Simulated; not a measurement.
## Energy profile

The step: CH₄AlF ([CH3][AlH][F]) + HBr → CH₃AlBrF ([CH3][Al]([F])[Br]) + H₂; bonds formed: H2–H5; dative contacts that become bonds: Al1–Br6; bonds broken: Al1–H2, H5–Br6 (atoms numbered as in the saddle structure below).

| atom | x (Å) | y (Å) | z (Å) |
| --- | --- | --- | --- |
| Al1 | -0.5931 | 0.1652 | -0.4062 |
| H2 | 0.0142 | 0.7762 | -1.7861 |
| C3 | 0.2986 | -1.2454 | 0.5718 |
| F4 | -2.2043 | 0.4820 | -0.2173 |
| H5 | 0.4813 | 1.9273 | -0.9266 |
| Br6 | 0.5785 | 2.5011 | 0.4550 |
| H7 | 1.3846 | -1.1764 | 0.4720 |
| H8 | 0.0493 | -1.2016 | 1.6352 |
| H9 | -0.0092 | -2.2283 | 0.2022 |

Electronic energies by CCSD(T) at an estimated basis limit (MP2 extrapolated from triple and quadruple zeta, plus CCSD(T) − MP2 in triple zeta), on PBE0-D4/def2-TZVP structures; CH₅AlBrF, closed shell; no counterpoise correction. Program: an electronic-structure code. Basis: def2-TZVPP and def2-QZVPP. Cores are frozen in the correlated methods. Filled d shells of the heavier atoms are correlated. The def2 sets are not built for correlating such inner shells, so the correlated values are less sure here. Extrapolation: Hartree–Fock as exp(−7.88 √X), correlation as X^−2.97.

Task: Give the profile in kcal/mol, counted from the separated reactants. (An estimate is asked for; the value comes from the calculation.)

Result: Computed:
```json
{"point": "separated: CH₄AlF (linked as [CH3][AlH][F]; Al1, H2, C3, F4, H7, H8, H9; singlet) + HBr (H5, Br6; singlet)", "kcal/mol": "0.00"}
{"point": "start structure", "kcal/mol": "-7.41"}
{"point": "saddle", "kcal/mol": "-1.73"}
{"point": "end structure", "kcal/mol": "-38.25"}
{"point": "separated: CH₃AlBrF (linked as [CH3][Al]([F])[Br]; Al1, C3, F4, Br6, H7, H8, H9; singlet) + H₂ (H2, H5; singlet)", "kcal/mol": "-36.10"}
```
The saddle lies below the separated reactants: the barrier is submerged.

No T1 diagnostic of these runs exceeds 0.012.

For scale, one of the runs: CCSD(T)/def2-TZVPP, 222 basis functions, launched by `dft run in.yaml --threads 4 --pin off --events-out ev --progress --plain --max-ram 9574MiB`. Time: 2.1 min of wall clock on 4 CPU threads of an Arm Neoverse V2; the host was shared. Peak host memory: 3.5 GiB.
